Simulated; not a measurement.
A made-up structure of CH2B2OS, closed shell:

```
7
angstrom
B -0.0925 1.0602 -1.6806
C -0.9486 0.8242 -0.5953
B -0.7811 0.1583 0.7011
S 0.5795 -0.9172 1.0843
O 1.6011 -0.9269 -0.1839
H -1.5330 0.2854 1.6269
H 0.6919 1.6945 -2.2328
```

It is relaxed with PBE-D4/def2-SVP and then PBE0-D4/def2-TZVP. Atoms count as bonded within 1.22 times the sum of their covalent radii (H–H: 0.88 Å). The end point is not checked to be a true minimum.

(1) Does its bonding change? (A judgement: the text doesn't fix the answer.)

## Answers

(1) By the calculation: Yes. Formed: B1–S4, C2–S4; broken: none.

Where it ends: The first stage lowers the energy by 2.27 eV in 29 steps. It ends as CH₂B₂OS ([O][S]12[BH][C]1[BH]2):
```xyz
7
angstrom
B 0.2007 1.0810 -1.2882
C -0.9168 0.5957 -0.5752
B -1.0530 0.1772 0.7660
S 0.8395 0.0771 0.2685
O 1.2888 -1.2828 -0.0556
H -1.6167 -0.0969 1.7614
H 0.7750 1.6273 -2.1573
```

Labels in which every atom is bracketed show which atoms are joined, not bond orders.

For scale, one of the runs: PBE0-D4/def2-TZVP relaxation, 173 basis functions, launched by `dft run in.yaml --threads 2 --pin off --events-out ev --progress --plain --max-ram 4352MiB`. Hardware: 2 CPU threads of an Intel Xeon Platinum 8259CL, shared host. Wall time about 43 s.
